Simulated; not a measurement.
The numbers below are computed, except where a source is named.
Kinetic energies: the exact non-interacting value of the Kohn-Sham orbitals and orbital-free approximations, as 100 (|E| - |E exact|)/|E exact|, negative where the magnitude is too small. Species: Ra [Rn] 7s2; Cu6+ [Ar] 3d5. Level of theory: non-relativistic Kohn-Sham, PBE, spin-polarised, spherical densities, point nucleus (a radial shooting solver on a logarithmic mesh with Libxc functionals). Every spin shell is full or empty, so the densities are truly spherical. Functionals are evaluated on that one density, not self-consistently.

| functional | Ra | Cu6+ |
|---|---|---|
| exact (hartree) | 23093.3 | 1627.88 |
| Thomas-Fermi | -4.46 | -6.36 |
| von Weizsacker | -65.72 | -49.34 |
| TF + vW | +29.82 | +44.30 |
| TF + vW/9 | -0.65 | -0.74 |
| TF + vW/5 | +2.40 | +3.77 |
| LC94 | +0.04 | +0.01 |
| APBEK | +0.06 | +0.10 |
| revAPBEK | +0.19 | +0.35 |
| Perdew 92 | -0.64 | -0.72 |
| Thakkar | -0.79 | -0.41 |
| Pearson | -0.79 | -1.25 |
| LKT | +15.36 | +24.32 |
| PG1 | +11.96 | +19.37 |
| DePristo-Kress | -0.19 | -0.07 |
| Ernzerhof | -0.45 | -0.30 |

Timing: of two timed runs behind this, the shorter took 0.22 s of wall time and the longer 0.46 s, on one thread (processor not recorded).
